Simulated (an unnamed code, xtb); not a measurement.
CBrCl2Si: where a starting geometry ends

The starting geometry of this gas-phase doublet has its atoms placed at random.

```xyz
5

C    -0.6974   -0.8455   -1.0816
Br    1.1455    0.6701    1.1468
Cl    0.2739    0.5706   -1.6244
Cl   -1.6158   -0.4778    1.1055
Si    1.0077   -1.1675   -0.7589
```

Task: One run relaxed it with r2SCAN-D4/def2-SVP. What is a likely outcome?

Result: It ends as a structure given below by its coordinates. Contacts that open: Cl3–Si5 (2.08 → 3.05 Å). Contacts that close: C1–Cl4 (2.40 → 1.71 Å), Br2–Si5 (2.65 → 2.27 Å).

The energy falls by 4.89 eV over 16 steps:

```tsv
step	E − E(last) (eV)
1	4.895
3	1.775
4	0.922
6	0.470
8	0.258
9	0.161
11	0.010
13	0.001
14	0.000
16	0.000
```

Final geometry (Å):

```xyz
5

C    -0.3903   -0.2187   -0.6819
Br    1.5836   -0.3665    1.7844
Cl   -0.9351   -0.1843   -2.3246
Cl   -1.6347   -0.1085    0.4892
Si    1.4906   -0.3722   -0.4796
```

From the same start GFN2-xTB reaches the same bonding as this run.

From so rough a start the end depends on the optimiser's path, so another program may land elsewhere. The end wasn't checked by frequencies. Open shells are spin-unrestricted. Run with the unnamed code, 3.7 min on 2 threads of Arm Neoverse V2 (shared host).
